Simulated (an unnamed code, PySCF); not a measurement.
System: BH (charge 0, triplet). 
Coordinates optimised at B3LYP-D3(BJ)/def2-TZVP (unnamed code):
SMILES: [BH]
```xyz
2

B      0.0000     0.0000    -0.1987
H      0.0000     0.0000     0.9933
```
Charge 0, spin multiplicity 3.

Property: vertical ionisation energy (to the doublet state of charge +1; each state is the SCF solution reached for its spin), in eV. Correlated levels leave the core frozen; radicals and triplets are spin-unrestricted; no spin-orbit term is included. No relativistic terms. CBS(X,Y): correlation extrapolated as X^-3; Hartree-Fock from the larger set.

```json
[
 {"level": "HF/def2-QZVPPD", "program": "unnamed code", "vertical ionisation energy (eV)": "(withheld)"},
 {"level": "SVWN5/def2-TZVPD", "program": "unnamed code", "vertical ionisation energy (eV)": "8.69"},
 {"level": "r2SCAN/def2-TZVPD", "program": "unnamed code", "vertical ionisation energy (eV)": "(withheld)"},
 {"level": "B3LYP/def2-TZVPD", "program": "unnamed code", "vertical ionisation energy (eV)": "8.57"},
 {"level": "M06-2X/def2-TZVPD", "program": "PySCF", "vertical ionisation energy (eV)": "8.31"},
 {"level": "wB97M-V/def2-TZVPD", "program": "unnamed code", "vertical ionisation energy (eV)": "8.39"},
 {"level": "wB97X-V/def2-TZVPD", "program": "unnamed code", "vertical ionisation energy (eV)": "8.41"},
 {"level": "B2PLYP/def2-TZVPD", "program": "unnamed code", "vertical ionisation energy (eV)": "8.40"},
 {"level": "MP2/aug-cc-pVDZ", "program": "unnamed code", "vertical ionisation energy (eV)": "8.31"},
 {"level": "MP2/def2-SVPD", "program": "unnamed code", "vertical ionisation energy (eV)": "8.37"},
 {"level": "MP2/CBS(aug-cc-pVTZ,aug-cc-pVQZ)", "program": "unnamed code", "vertical ionisation energy (eV)": "8.41"},
 {"level": "MP2/CBS(def2-TZVPPD,def2-QZVPPD)", "program": "unnamed code", "vertical ionisation energy (eV)": "8.41"},
 {"level": "RI-MP2/def2-TZVPPD", "program": "unnamed code", "vertical ionisation energy (eV)": "8.38"},
 {"level": "SCS-MP2/aug-cc-pVTZ", "program": "unnamed code", "vertical ionisation energy (eV)": "8.27"},
 {"level": "CCSD/aug-cc-pVDZ", "program": "unnamed code", "vertical ionisation energy (eV)": "(withheld)"},
 {"level": "CCSD/aug-cc-pVQZ", "program": "unnamed code", "vertical ionisation energy (eV)": "8.43"},
 {"level": "CCSD/CBS(def2-TZVPPD,def2-QZVPPD)", "program": "unnamed code", "vertical ionisation energy (eV)": "(withheld)"},
 {"level": "CCSD(T)/aug-cc-pVDZ", "program": "unnamed code", "vertical ionisation energy (eV)": "(withheld)"},
 {"level": "CCSD(T)/def2-SVPD", "program": "unnamed code", "vertical ionisation energy (eV)": "8.41"},
 {"level": "CCSD(T)/def2-TZVPPD", "program": "unnamed code", "vertical ionisation energy (eV)": "8.43"},
 {"level": "CCSD(T)/CBS(aug-cc-pVTZ,aug-cc-pVQZ)", "program": "unnamed code", "vertical ionisation energy (eV)": "8.46"}
]
```

Q: Complete the blanks.

A: 
- HF/def2-QZVPPD, vertical ionisation energy (eV): 8.04
- r2SCAN/def2-TZVPD, vertical ionisation energy (eV): 8.72
- CCSD/aug-cc-pVDZ, vertical ionisation energy (eV): 8.34
- CCSD/CBS(def2-TZVPPD,def2-QZVPPD), vertical ionisation energy (eV): 8.44
- CCSD(T)/aug-cc-pVDZ, vertical ionisation energy (eV): 8.35
